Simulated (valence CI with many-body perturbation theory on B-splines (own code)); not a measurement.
**E1 transitions of Md87+**

Calculated by valence CI with perturbative core correlation (CI+MBPT): four valence electrons over a frozen Dirac-Fock core [Ne], a basis of 11 s, 11 p, 9 d, 7 f, 5 g, 2 h, 1 i functions for each j, with the one-electron correlation potential Σ1 (screened to all orders), the two-electron term Σ2, the three-electron term Σ3, Breit, model QED; selected single and double excitations, second order for the rest (own B-spline code, finite nucleus).

The last digits are not significant, and no measured levels were compared; by estimate large intervals hold to a few tenths of a per cent, small ones and those within an open d or f shell to about a per cent.

Lines 51 to 100 of 275 in falling wavelength, among levels below 333.05 Ry, chosen from the strongest by gf and those to the six lowest levels. Wavelengths and rates use the calculated energies. Electric multipoles are in the length gauge, E1 and E2 with the static RPA response of the core. Weak lines are less certain than strong ones. Lines between different terms over intervals too small for the method are left out, as are lines whose strength nearly cancels. The highest levels of a list are the least certain.

Levels are named by their leading jj configuration (3d3/2^4 stands for four electrons in 3d with j = 3/2), which in mixed levels can hold well under half, so a name can repeat and another be missing. Letters in brackets count levels of one name in rising energy.

```tsv
λ vac (Å)	Upper	Lower	A (s⁻¹)	S (a.u.) with core polarisation	S without
38.92	(3s 3p1/2 3p3/2 3d5/2) J=3 [c]	(3s^2 3p3/2 3d5/2) J=4	7.13e+10	1.45e-02	1.47e-02
38.73	(3s 3p1/2^2 3p3/2) J=1	(3s^2 3p1/2 3p3/2) J=1	3.74e+10	3.22e-03	3.25e-03
38.52	(3s 3p1/2 3p3/2 3d5/2) J=4 [c]	(3s^2 3p3/2 3d5/2) J=4	3.89e+10	9.87e-03	9.98e-03
38.16	(3s 3p1/2 3p3/2 3d3/2) J=2 [d]	(3s^2 3p3/2 3d3/2) J=3	6.09e+10	8.35e-03	8.44e-03
38.03	(3s 3p1/2 3p3/2 3d3/2) J=4	(3s 3p1/2 3p3/2^2) J=3	1.50e+10	3.66e-03	3.70e-03
37.98	(3s 3p1/2 3d3/2^2) J=3	(3s 3p1/2 3p3/2 3d3/2) J=4	1.03e+11	1.96e-02	1.98e-02
37.93	(3s^2 3p1/2 3d3/2) J=2	(3s^2 3p1/2 3p3/2) J=1	3.37e+07	4.54e-06	4.49e-06
37.92	(3p1/2^2 3p3/2^2) J=2	(3s 3p1/2 3p3/2^2) J=3	1.46e+11	1.96e-02	1.99e-02
37.89	(3p1/2^2 3p3/2 3d3/2) J=2	(3p1/2^2 3p3/2^2) J=2	4.19e+10	5.63e-03	5.69e-03
37.13	(3p1/2^2 3p3/2 3d3/2) J=1	(3p1/2^2 3p3/2^2) J=2	1.55e+11	1.18e-02	1.19e-02
37.08	(3s 3p1/2^2 3d3/2) J=1	(3s 3p1/2^2 3p3/2) J=2	1.63e+10	1.23e-03	1.24e-03
35.80	(3s 3p1/2^2 3d3/2) J=2	(3s 3p1/2^2 3p3/2) J=2	1.58e+10	1.79e-03	1.80e-03
35.16	(3p1/2^2 3p3/2 3d3/2) J=3	(3s 3p1/2 3p3/2 3d3/2) J=4	6.69e+10	1.01e-02	1.02e-02
34.98	(3p1/2^2 3p3/2 3d3/2) J=2	(3s 3p1/2 3p3/2 3d3/2) J=3 [a]	6.52e+10	6.89e-03	6.97e-03
31.45	(3s^2 3p1/2 3d3/2) J=1	(3s^2 3p1/2 3p3/2) J=2	2.62e+10	1.21e-03	1.22e-03
30.50	(3s^2 3p1/2 3d3/2) J=1	(3s^2 3p1/2 3p3/2) J=1	2.01e+09	8.43e-05	8.46e-05
20.88	(3s 3p1/2 3p3/2 3d5/2) J=2 [b]	(3s^2 3p3/2 3d3/2) J=2	1.20e+11	2.70e-03	2.72e-03
20.58	(3s 3p1/2^2 3d5/2) J=2	(3s^2 3p1/2 3d3/2) J=1	2.14e+11	4.61e-03	4.65e-03
20.34	(3s 3p1/2 3p3/2 3d5/2) J=4 [b]	(3s^2 3p3/2 3d3/2) J=3	9.84e+10	3.68e-03	3.71e-03
19.73	(3s 3p1/2 3p3/2 3d5/2) J=3 [d]	(3s^2 3p3/2 3d3/2) J=2	8.15e+10	2.16e-03	2.18e-03
19.53	(3s 3p1/2 3p3/2 3d5/2) J=1 [a]	(3s 3p1/2 3p3/2^2) J=1 [b]	2.11e+11	2.32e-03	2.34e-03
18.85	(3s 3p1/2 3p3/2 3d5/2) J=1 [b]	(3s 3p1/2 3p3/2^2) J=1 [b]	1.91e+11	1.90e-03	1.91e-03
18.79	(3s 3p1/2^2 3d5/2) J=3	(3s^2 3p1/2 3d3/2) J=2	2.78e+10	6.38e-04	6.43e-04
18.47	(3s 3p1/2 3p3/2 3d5/2) J=2 [b]	(3s 3p1/2 3p3/2^2) J=2 [b]	4.43e+11	6.89e-03	6.95e-03
18.29	(3s 3p1/2 3p3/2 3d5/2) J=1 [c]	(3s 3p1/2 3p3/2^2) J=1 [b]	5.20e+11	4.72e-03	4.76e-03
18.25	(3s 3p1/2 3p3/2 3d5/2) J=3 [c]	(3s 3p1/2 3p3/2^2) J=2 [b]	2.94e+11	6.19e-03	6.24e-03
18.24	(3s^2 3d3/2 3d5/2) J=3	(3s^2 3p3/2 3d3/2) J=2	1.48e+12	3.10e-02	3.13e-02
18.24	(3s^2 3p3/2 3d5/2) J=2	(3s^2 3p3/2^2) J=2	1.06e+12	1.59e-02	1.61e-02
18.20	(3s 3p1/2 3p3/2 3d5/2) J=1 [a]	(3s 3p1/2 3p3/2^2) J=0	4.40e+11	3.93e-03	3.96e-03
18.20	(3s 3p1/2 3p3/2 3d5/2) J=0	(3s 3p1/2 3p3/2^2) J=1 [b]	1.67e+12	4.95e-03	5.00e-03
18.18	(3s 3p1/2^2 3d5/2) J=2	(3s^2 3p1/2 3d3/2) J=2	1.13e+09	1.68e-05	1.69e-05
18.09	(3s^2 3p1/2 3d5/2) J=2	(3s^2 3p1/2 3p3/2) J=2	2.10e+11	3.07e-03	3.10e-03
18.03	(3s 3p1/2 3p3/2 3d5/2) J=3 [b]	(3s 3p1/2 3p3/2^2) J=3	1.12e+12	2.26e-02	2.28e-02
18.00	(3s 3p1/2^2 3d5/2) J=2	(3s 3p1/2^2 3p3/2) J=1	9.96e+11	1.43e-02	1.45e-02
18.00	(3s 3p1/2 3p3/2 3d5/2) J=2 [a]	(3s 3p1/2 3p3/2^2) J=2 [a]	1.04e+12	1.50e-02	1.51e-02
17.99	(3s^2 3p1/2 3d5/2) J=3	(3s^2 3p1/2 3p3/2) J=2	1.44e+12	2.90e-02	2.93e-02
17.90	(3s^2 3d3/2 3d5/2) J=2	(3s^2 3p3/2 3d3/2) J=2	6.39e+11	9.05e-03	9.13e-03
17.86	(3s 3p1/2 3p3/2 3d5/2) J=2 [d]	(3s 3p1/2 3p3/2^2) J=1 [b]	1.85e+12	2.60e-02	2.62e-02
17.85	(3s 3p1/2 3p3/2 3d5/2) J=4 [b]	(3s 3p1/2 3p3/2^2) J=3	9.38e+11	2.37e-02	2.39e-02
17.85	(3s^2 3p3/2 3d5/2) J=1	(3s^2 3p3/2^2) J=0	1.68e+12	1.41e-02	1.42e-02
17.82	(3s^2 3d3/2 3d5/2) J=2	(3s^2 3p3/2 3d3/2) J=1	1.16e+12	1.62e-02	1.63e-02
17.78	(3s^2 3p1/2 3d5/2) J=2	(3s^2 3p1/2 3p3/2) J=1	1.57e+12	2.18e-02	2.20e-02
17.75	(3s 3p1/2^2 3d5/2) J=3	(3s 3p1/2^2 3p3/2) J=2	1.36e+12	2.62e-02	2.64e-02
17.74	(3s 3p1/2 3p3/2 3d5/2) J=2 [c]	(3s 3p1/2 3p3/2^2) J=1 [a]	1.59e+12	2.19e-02	2.21e-02
17.71	(3s 3p1/2 3p3/2 3d5/2) J=2 [b]	(3s 3p1/2 3p3/2^2) J=3	3.45e+11	4.73e-03	4.78e-03
17.69	(3s^2 3d3/2 3d5/2) J=3	(3s^2 3p3/2 3d3/2) J=3	1.95e+11	3.72e-03	3.75e-03
17.68	(3s 3p1/2 3p3/2 3d5/2) J=1 [c]	(3s 3p1/2 3p3/2^2) J=1 [a]	1.09e+12	8.91e-03	8.99e-03
17.66	(3s 3p1/2 3p3/2 3d5/2) J=3 [a]	(3s 3p1/2 3p3/2^2) J=2 [a]	2.10e+12	4.00e-02	4.03e-02
17.66	(3s^2 3d3/2 3d5/2) J=1	(3s^2 3p3/2 3d3/2) J=1	7.97e+11	6.49e-03	6.55e-03
17.65	(3s^2 3d3/2 3d5/2) J=1	(3s^2 3p3/2 3d3/2) J=0	8.63e+11	7.03e-03	7.09e-03
```

The calculation behind this needed 3.5 min (wall time) on one thread of Arm Neoverse V1. The host was shared with other jobs, which can slow a run.
